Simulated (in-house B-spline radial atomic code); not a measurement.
# Binding energies in Db⁷⁺

NIST's tabulated ground configuration is [Rn] 5f12; each binding energy is the energy of the ion with one electron taken from that subshell, relaxed, less that of the parent. Computed with an all-electron radial atomic-structure program (B-spline basis): Dirac-Hartree-Fock, average of configuration, Fermi nucleus of rms radius 5.95995 fm. Energies include first-order Breit, QED and recoil terms.

```
subshell  X-ray name  binding energy (eV)   -ε (eV)  relaxation (eV)
      1s           K               160835  162139.1            118.0
      2s          L1              31996.6   32244.9             69.6
   2p3/2          L3              23502.5   23660.9             67.1
      3s          M1               8568.4    8647.2             39.6
   3p1/2          M2               8099.7    8180.9             41.7
   3p3/2          M3               6306.1    6361.6             36.4
   3d3/2          M4               5592.6    5647.5             40.7
   3d5/2          M5               5265.8    5314.7             39.2
      4s          N1               2467.4    2496.7             19.0
   4p1/2          N2               2246.2    2275.5             19.3
   4p3/2          N3               1744.7    1765.5             16.6
   4d3/2          N4               1401.4    1421.1             17.2
   4d5/2          N5               1315.2    1333.0             16.4
      5s          O1                683.5     693.6              7.4
   5p1/2          O2                587.6     597.3              7.2
   5p3/2          O3                453.8     460.2              5.6
   5d3/2          O4                  312     317.3              4.9
   5d5/2          O5                  292     296.6              4.5
      6s          P1                188.4     190.2              1.2
   6p1/2          P2                153.2     154.8              1.1
      5f           -                127.2     130.0              3.0
   6p3/2          P3                124.9     125.6              0.6
```

Relaxation = -ε minus the binding energy without Breit, QED and recoil terms.

Emission lines follow as differences of binding energies, with λ = 12398.42 eV·Å / E:

```json
{"line": "K-L3", "holes": "1s → 2p3/2", "energy (eV)": "137332.6", "wavelength (Å)": "0.09028"}
{"line": "K-M3", "holes": "1s → 3p3/2", "energy (eV)": "154529.0", "wavelength (Å)": "0.080234"}
{"line": "L3-M5", "holes": "2p3/2 → 3d5/2", "energy (eV)": "18236.7", "wavelength (Å)": "0.67986"}
{"line": "L1-M3", "holes": "2s → 3p3/2", "energy (eV)": "25690.5", "wavelength (Å)": "0.48261"}
{"line": "L3-M1", "holes": "2p3/2 → 3s", "energy (eV)": "14934.1", "wavelength (Å)": "0.83021"}
```

Q: What screening constant σ does Moseley's law, E = (3/4)·13.6057 eV·(Z - σ)², need for K-L3?

A: σ = -11.01.

Moseley's non-relativistic formula needs a falling, then negative, screening constant for heavy elements, because relativity binds the 1s electron more strongly than the formula allows.

Q: What does it cost to remove both a 3d5/2 and a 4p3/2 electron?

A: 7069.9 eV, which is 59.36 eV more than the two single binding energies together.

Q: What does it cost to remove both a 5s and a 5f electron?

A: 836.17 eV, which is 25.46 eV more than the two single binding energies together.

Q: What does it cost to remove both a 3d3/2 and a 5s electron?

A: 6313.1 eV, which is 36.95 eV more than the two single binding energies together.

Time and hardware: 39 timed runs behind this took 0.73 to 1.8 s of wall time each (median 0.75 s), on one thread (processor not recorded).
